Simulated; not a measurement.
Input: A basis named .json is the Basis Set Exchange file of that set.

Input:
```yaml
crystal:
  periodic: [false, false, false]
  atoms:
    - {symbol: Si, position_ang: [-0.87920555, -0.78195471, 1.06171613]}
    - {symbol: H, position_ang: [-1.89911641, -1.21899959, 0.01694135]}
    - {symbol: Br, position_ang: [0.40594269, 0.34761045, -0.42517049]}
basis:
  gaussian:
    orbitals: def2-QZVPPD.json
    fitting: {mean_field: def2-universal-jkfit, correlation: def2-QZVPPD-RIFIT.json}
total_charge: -1
magnetization: {spin_polarized: true, initial_magnetization: 1}
correlation: {method: mp2, electrons: outside_noble_gas}
```

Task: Which total energy does the run end on?

Result: -2862.31831 Eh (RI-MP2/def2-QZVPPD). The basis has 207 functions. The run leaves 19 core orbitals uncorrelated: the noble-gas cores of Si and Br and also the filled Br 3d shell.
